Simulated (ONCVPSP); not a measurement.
Configuration tests for Np (ONCV)

ONCVPSP 4.0.1 input, shortened (lines: element, Z, core and valence counts, functional; n l f; lmax; l rc ep ncon nbas qcut; lloc lpopt rc5 dvloc0; l nproj debl; icmod fcfact rcfact), PBE, fully relativistic:

```
  Np 93.00   13    5        4      upf
    1    0    2.00
    2    0    2.00
    2    1    6.00
    3    0    2.00
    3    1    6.00
    3    2   10.00
    4    0    2.00
    4    1    6.00
    4    2   10.00
    4    3   14.00
    5    0    2.00
    5    1    6.00
    5    2   10.00
    5    3    4.00
    6    0    2.00
    6    1    6.00
    6    2    1.50
    7    0    1.50
    3
    0    2.65    0.00    4    7    5.60
    1    2.00    0.00    3    6    3.90
    2    4.00    0.00    4    8    3.80
    3    1.90    0.00    4    9    7.30
    4    5    1.70    2.00
    0    2    1.90
    1    2    2.40
    2    2    0.40
    3    2    1.90
    3    2.00    1.45
```

Open shells are filled in proportion to 2j + 1.

Energies are relative to the spin-unpolarised reference configuration 5f4 6s2 6p6 6d1.5 7s1.5; without spin polarisation the order of configurations can differ from experiment.

Question: Give the all-electron excitation energy and the error of the potential for: 5f4 6s2 6p6 6d1 7s2; 5f4 6s2 6p6 6d1 7s1; 5f4 6s2 6p6 6d1 7s0; 5f4 6s2 6p6 6d2 7s0.

Answer:

```tsv
valence configuration	charge	ΔE all-electron (eV)	error AE − PS (meV)
5f4 6s2 6p6 6d1 7s2	0	-1.033	-0.9
5f4 6s2 6p6 6d1 7s1	+1	5.793	+0.8
5f4 6s2 6p6 6d1 7s0	+2	18.049	-0.4
5f4 6s2 6p6 6d2 7s0	+1	7.440	-6.3
```

Levels in the configuration 5f4 6s2 6p6 6d2 7s0:

```tsv
level	all-electron (eV)	pseudo (eV)
5f j=7/2	-8.669	-8.705
5f j=5/2	-9.630	-9.669
6s j=1/2	-54.595	-54.670
6p j=3/2	-26.673	-26.682
6p j=1/2	-36.188	-36.219
6d j=5/2	-6.898	-6.895
6d j=3/2	-7.474	-7.474
```

Note: ghosts flagged at negative energy: d5/2 at -98.1 eV; GHOST(+) flagged for s at 78.5 eV. A true bound ghost makes a file unfit for plane-wave use.

The ONCVPSP run behind this took 9.6 s on one thread (processor not recorded).
